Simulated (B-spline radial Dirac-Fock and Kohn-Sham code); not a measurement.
Form factor and incoherent scattering function of Fr⁸³⁺

System: Fr⁸³⁺, 1s2 2s2.

Level of theory: Dirac-Fock densities; a radial finite-basis atomic code. f₀ is the Fourier transform of the spherical electron density, S the Waller-Hartree incoherent function, and s = sin θ/λ.

```
s (Å⁻¹)     f₀      S
      0  4.000  0.000
   0.07  4.000  0.001
   0.08  4.000  0.001
    0.1  3.999  0.001
   0.12  3.999  0.002
   0.15  3.999  0.003
   0.18  3.998  0.004
   0.22  3.997  0.006
   0.26  3.996  0.009
   0.32  3.993  0.014
   0.39  3.990  0.020
   0.47  3.985  0.029
   0.57  3.979  0.043
    0.7  3.968  0.064
   0.84  3.954  0.092
   1.03  3.931  0.136
   1.24  3.900  0.195
   1.51  3.854  0.283
   1.83  3.789  0.403
   2.23  3.694  0.572
    2.7  3.566  0.786
   3.28  3.390  1.058
   3.98  3.162  1.373
```

f₀ starts at the number of electrons, 4. The sum of ⟨r²⟩ over the electrons is 0.009003 bohr².

Values without a named source are computed, but for edge energies of neutral atoms, which are taken from tables.
